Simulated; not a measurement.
Results of a calculation; reference values are marked as such.
All-electron atom: Bh in [Rn] 5f14 6d4 7s2 7p1 (not the ground configuration). Code: a radial shooting solver on a logarithmic mesh with Libxc functionals. Model: scalar-relativistic Kohn-Sham, PBE, spin-polarised, spherical densities, finite nucleus; open shells are filled with parallel spins first (spin-orbit coupling, left out, can overturn this in heavy ions); Fermi nuclear charge, rms radius 5.97 fm (estimated from 0.836 A^(1/3) + 0.57 fm).

Unscreened Slater integrals over Kohn-Sham orbitals (eV). They are taken over the spin-up orbitals.

integral,value
"F0(7p,7p)",5.7089
"F2(7p,7p)",3.0218
"F0(7p,6d)",7.0558
"F2(7p,6d)",2.4237
"G1(7p,6d)",1.4308
"G3(7p,6d)",1.0459
"F0(7p,7s)",6.7412
"G1(7p,7s)",3.2231
"F0(7p,5f)",7.5513
"F2(7p,5f)",0.88845
"G2(7p,5f)",0.20214
"G4(7p,5f)",0.18066
"F0(6d,6d)",11.891
"F2(6d,6d)",6.2127
"F4(6d,6d)",4.1055
"F0(6d,7s)",9.9757
"G2(6d,7s)",3.7622
"F0(6d,5f)",15.101
"F2(6d,5f)",4.2823
"F4(6d,5f)",2.1065
"G1(6d,5f)",1.6583
"G3(6d,5f)",1.3958
"G5(6d,5f)",1.0977
"F0(7s,7s)",8.9660
"F0(7s,5f)",11.465
"G3(7s,5f)",0.50707
"F0(5f,5f)",29.606
"F2(5f,5f)",14.941
"F4(5f,5f)",9.8843
"F6(5f,5f)",7.3126

Derived for the open shells (J is the average intra-shell exchange parameter used in DFT+U). 6d: Racah B = F2/49 - 5 F4/441 = 0.08024 eV, C = 35 F4/441 = 0.3258 eV, C/B = 4.06, F4/F2 = 0.661, J = (F2 + F4)/14 = 0.7370 eV. 7p: J = F2/5 = 0.6044 eV.

Run time: the run behind this took 0.46 s of wall time on one thread (processor not recorded).
